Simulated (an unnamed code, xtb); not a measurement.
One start relaxed at several levels (xtb for GFN2-xTB, else the unnamed code in def2-TZVP with def2 ECPs; the unnamed code runs restricted): Sn(Me)2Cl2 (intended: SMILES [CH3][Sn]([CH3])([Cl])[Cl]), torsions set: C1-Sn2-C3-H9 = 60 deg, H6-C1-Sn2-C3 = 0 deg.

```xyz
11

C      0.5589     1.0653    -1.5725
Sn    -0.5921    -0.1694    -0.1411
C      0.3124    -0.8228     1.7725
Cl    -1.3085    -2.0854    -1.2593
Cl    -2.5465     0.9980     0.3631
H      1.5421     1.2472    -1.1617
H      0.0392     2.0028    -1.7184
H      0.6294     0.5320    -2.5107
H      0.5866     0.0579     2.3408
H      1.1933    -1.4193     1.5651
H     -0.4148    -1.4063     2.3227
```
Charge 0, spin multiplicity 1.

The start has about Cs symmetry, which a relaxation tends to keep; saddle points are then followed down their imaginary modes, and whether a run stops on one can hang on numerical noise. Bonds are judged by distance (1.2 times the sum of covalent radii, 1.32 for bridging hydrogen, 1.5 where pieces are held stiffly; atoms across a flat four-ring of two O, N, S or halogen bridges, and doubly bridged s-block atoms, are not joined).

```json
[
 {"level": "GFN2-xTB", "first stationary point": "probably a shallow saddle point (38i cm⁻¹; another run reaches a lower structure with the same bonds)", "lowering from it (kcal/mol)": "0.1", "final structure": "same bonds", "point group": "C2", "Cl–Sn bonds (Å)": "2.332", "C–Sn bonds (Å)": "2.215", "C–H bonds (Å)": "1.083 to 1.084", "lowest mode (cm⁻¹)": "35", "rough cost (core-s, shared machine)": "-"},
 {"level": "PBE", "first stationary point": "first-order saddle, 59i cm⁻¹", "lowering from it (kcal/mol)": "0.3", "final structure": "same bonds", "point group": "C2v", "Cl–Sn bonds (Å)": "2.362", "C–Sn bonds (Å)": "2.147", "C–H bonds (Å)": "1.096 to 1.097", "lowest mode (cm⁻¹)": "65", "rough cost (core-s, shared machine)": "700"},
 {"level": "PBE0", "first stationary point": "first-order saddle, 71i cm⁻¹", "lowering from it (kcal/mol)": "0.3", "final structure": "same bonds", "point group": "C2v", "Cl–Sn bonds (Å)": "(withheld)", "C–Sn bonds (Å)": "(withheld)", "C–H bonds (Å)": "(withheld)", "lowest mode (cm⁻¹)": "71", "rough cost (core-s, shared machine)": "1000"}
]
```

Question: Estimate the withheld PBE0 entries.

Answer: 
- PBE0, Cl–Sn bonds (Å): 2.336
- PBE0, C–Sn bonds (Å): 2.123
- PBE0, C–H bonds (Å): 1.089 to 1.090
